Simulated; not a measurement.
Spin states of RbCl, started from a rough parent molecule geometry. Each multiplicity (1, 3) was relaxed separately, from its own PBE0/def2-TZVP with def2 ECPs geometry; that of the singlet:

```xyz
2

Rb    -0.8841    -0.7457    -0.8272
Cl     0.8841     0.7457     0.8272
```

Charge 0. Energies are electronic, without zero-point terms. Runs at multiplicity 5 are not shown (unconverged, doubtful or too high), so this orders the listed states alone. The multiplicity alone is fixed; the spatial state is the one that the search reached.

Results with frozen-core CCSD(T)/def2-TZVP with def2 ECPs (unrestricted):

```csv
state,ΔE (kcal/mol),<S²> of the reference,point group,bonding,Hessian
singlet,0.0,0.00,C∞v,same bonds,minimum
triplet,91.7,2.01,C∞v,separated Rb + Cl (closest contact Rb···Cl 5.3 Å),shallow minimum of a very loose contact (lowest mode 9 cm⁻¹)
```

- singlet: Bonds (Å): Rb1–Cl2 2.865.
- triplet: Shortest distance (Å): Rb1···Cl2 5.30.

Frozen orbitals beyond the core potentials: 5. Spin–orbit coupling is left out, which matters for heavy atoms.
triplet: Which piece holds the spin is not read from the run.
triplet: Distances between the pieces and their soft modes are only loosely converged.
